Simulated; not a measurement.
Reactions of CH$_{6}$BNSi, SMILES `B[SiH2]C=N`.

Program: an electronic-structure code. Geometries: PBE0-D4/def2-TZVP. ΔE: electronic, gas phase. CBS: MP2 limit from def2 TZ/QZ plus the TZ coupled-cluster correction, frozen cores. This one scheme is used for every species. DFT in def2-TZVPP. B3LYP here is the variant with VWN-RPA as its local correlation; programs differ in this. For As outer-core shells are correlated without core-valence functions, which leaves a few kJ/mol of doubt a bond. Scalar relativity is left out up to krypton. Each species was taken in one conformer, which may not be the lowest. Close contacts that the SMILES don't draw, and that count in the energies: F···B 1.87 Å in `B[SiH2]C(B)F`.

```tsv
reaction	ωB97M-V (kcal/mol)	HF/CBS(def2) (kcal/mol)	B3LYP-D4 (kcal/mol)	PBE0-D4 (kcal/mol)	CCSD(T)/CBS(def2) (kcal/mol)
`B[SiH2]C=N` → `CB1N[SiH2]1`	-58.6	-48.0	-54.9	-60.0	-56.5
`B[SiH2]C=N` + `BC(F)[SiH2]F` → `B[SiH2]C(B)F` + `N=C[SiH2]F`	-2.3	9.7	-0.1	-1.8	-0.7
`B[SiH2]C=N` + `BO` → `BO[SiH2]B` + `C=N`	-21.3	-27.5	-21.5	-19.1	-21.6
`B[SiH2]C=N` + `NC(F)S` → `BNC(F)S` + `N=C[SiH3]`	-38.9	-37.2	-38.1	-36.2	-38.0
`B[SiH2]C=N` + `FCN[SiH3]` → `B[SiH2]N[SiH3]` + `N=CCF`	-19.9	-22.6	-19.2	-18.9	-20.3
`B[SiH2]C=N` + `N=CO` → `BOC=N` + `N=C[SiH3]`	-32.3	-34.9	-31.9	-28.7	-31.7
`B[SiH2]C=N` + `O[SiH2]F` → `B[SiH2]O[SiH2]F` + `C=N`	-26.5	-32.9	-27.1	-24.4	-26.8
`B[SiH2]C=N` + `C=C1O[SiH2]1` → `B/C=C1\O[SiH2]1` + `N=C[SiH3]`	-15.8	-15.5	-15.8	-14.5	-14.4
`B[SiH2]C=N` + `N[SiH2]CCl` → `N=C[SiH2][SiH2]N` + `BCCl`	-7.5	-6.1	-8.2	-8.7	-7.1
`B[SiH2]C=N` + `C[AsH]C` → `B[SiH2][AsH]C` + `CC=N`	-12.4	-11.4	-13.3	-14.9	-12.7
```

Largest T1 diagnostic: 0.016, for `B/C=C1\O[SiH2]1`.

Wall-clock times of runs on species here (5 to 13 atoms): PBE0-D4/def2-TZVPP single point (26 runs), 0.65 to 4.7 s each; B97M-V/def2-TZVPP single point (21 runs), 2.5 to 15 s each; PBE0-D4/def2-TZVP relaxation (26 runs), 3.9 to 80 s each; PBE0-D4/def2-TZVP vibrational analysis (21 runs), 11 s to 2.9 min each. They ran on 2 to 4 threads of various Arm Neoverse and Intel Xeon processors (where recorded). Some hosts were shared, and the program was a development build.
